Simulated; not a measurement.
Reaction (formal exchange of groups at the Si–O bond): `FC(F)(F)O[SiH3]` + `[SiH3][SiH2][SiH2][SiH2][GeH3]` → `[SiH3][SiH2][SiH2][SiH2][GeH2][SiH3]` + `OC(F)(F)F`

Calculated with an electronic-structure code (gas phase, PBE0-D4/def2-TZVP geometries, no zero-point term in ΔE). CCSD(T)/CBS adds triple-zeta CCSD(T) − MP2 to the extrapolated MP2 energy (def2 sets, frozen cores). DFT in def2-TZVPP. HSE06 is defined as in plane-wave codes. For Ge outer-core shells are correlated without core-valence functions, which leaves a few kJ/mol of doubt a bond. Scalar relativity is left out up to krypton. Each species was taken in one conformer, which may not be the lowest.

| level | ΔE (kcal/mol) | difference from CCSD(T)/CBS |
| --- | --- | --- |
| r2SCAN0-D4 | 13.1 | -0.7 |
| ωB97M-V | 14.5 | 0.7 |
| r2SCANh | 13.7 | -0.1 |
| HSE06 | 11.6 | -2.2 |
| BHLYP | 18.1 | 4.3 |
| RPA@PBE/def2-TZVPP | 14.9 | 1.1 |
| CCSD/def2-SVP | 13.4 | -0.4 |
| CCSD(T)/def2-TZVPP | 14.0 | 0.2 |
| HF/def2-QZVPP | 22.1 | 8.3 |
| MP2/CBS(def2) | 14.4 | 0.6 |
| CCSD(T)/CBS | 13.8 | 0 |

Largest T1 diagnostic among the species: 0.013.

From PBE to PBE0 (25 % exact exchange), in def2-TZVPP and without D4, ΔE moves by +1.1 kcal/mol. The D4 term adds −2.4 kcal/mol with B3LYP and −1.5 kcal/mol with PBE0; it sums over pairs of atoms, weighted by their polarisabilities, and B3LYP, whose exchange is more repulsive, gets the larger term.

B3LYP here is the variant with VWN-RPA as its local correlation; programs differ in this.

CCSD(T)/CBS has its own doubt, a few kJ/mol and more with outer-core shells, so smaller differences from it don't rank the levels.

Wall-clock times of runs on species here (6 to 20 atoms): PBE0-D4/def2-TZVPP single point (4 runs), 1.6 to 3.7 s each on 2 to 4 threads, plus one NVIDIA H100 GPU for 2 of the runs; PBE0-D4/def2-TZVP vibrational analysis (2 runs), 60 s to 2.3 min each on 2 to 4 threads. The processor was Arm Neoverse V1 (where recorded). Some hosts and some GPUs were shared, so the times are rough. The program was a development build.
